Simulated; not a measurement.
Cu(C2H4)(NH2) (C₂H₆CuN). Charge 0, multiplicity 3. Geometry PBE0-D4/def2-SVP, that of the neutral singlet; atoms count from 1.

```xyz
10

Cu   -0.468   -0.249   -0.013
C     1.057    0.922   -0.593
C     1.330    0.360    0.641
H     1.459    0.488   -1.515
H     0.663    1.940   -0.677
H     1.159    0.917    1.568
H     1.956   -0.535    0.730
N    -2.038   -1.093   -0.043
H    -2.913   -0.730    0.320
H    -2.206   -2.020   -0.418
```

At PBE0-D4/def2-TZVP a singlet of charge 0 lies 2.85 eV below the triplet at the same geometry.

Problem. Estimate the Mulliken populations from the PBE0/def2-TZVP orbitals of the program.

Solution. 
```csv
atom,charge (e),spin (α − β),d electrons
Cu1,0.31,0.37,9.51
C2,-0.44,0.51,–
C3,-0.44,0.51,–
H4,0.13,-0.02,–
H5,0.13,-0.02,–
H6,0.13,-0.02,–
H7,0.13,-0.02,–
N8,-0.44,0.72,–
H9,0.26,-0.02,–
H10,0.26,-0.02,–
```
Mulliken values depend strongly on the basis.

Problem. Where does the spin sit?

Solution. Summed by element: Cu 0.37, C 1.02, H -0.12, N 0.72, of 2 unpaired in all. Largest on single atoms: N8 0.72, C2 0.51, C3 0.51.

Problem. And the Mayer bond orders between heavy atoms (over 0.3)?

Solution. Cu1–C2 0.51 (2.01 Å); Cu1–C3 0.51 (2.01 Å); Cu1–N8 1.04 (1.78 Å); C2–C3 1.12 (1.38 Å).
